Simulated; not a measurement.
Ru+, configuration [Ar] 3d10 4s1.75 4p6 4d7.25 (fractional occupations, a model configuration).

Calculated with a radial shooting solver on a logarithmic mesh with Libxc functionals: scalar-relativistic Kohn-Sham, exchange-only LDA, spin-unpolarised, spherical densities, point nucleus.

Energy parts (hartree):
| part | energy |
|---|---|
| total | -4521.27284 |
| kinetic | 4677.14600 |
| electron-nucleus | -10905.62992 |
| Hartree | 1831.70821 |
| exchange | -124.49713 |

Orbitals (lengths in bohr, moments of r in powers of bohr; r(90%) holds 90 % of the orbital's charge):
orbital  occ.  eigenvalue (hartree)  r(90%)
1s          2             -805.3449  0.0600
2s          2             -116.0201   0.225
2p          6             -104.0064   0.207
3s          2             -20.61267   0.595
3p          6             -16.66512   0.609
3d         10             -10.29157   0.612
4s       1.75              -3.04987    1.48
4p          6              -1.94976    1.67
4d       7.25              -0.43135    2.68
4f          0              -0.03218    24.8
5s          0              -0.36344    4.53
5p          0              -0.20339    6.02
5d          0              -0.06562    13.1

The highest occupied level is 4d at -11.738 eV. The density falls to 0.001 e/bohr^3 at r = 3.87 bohr.

The run behind this took 0.13 s on one thread (processor not recorded).
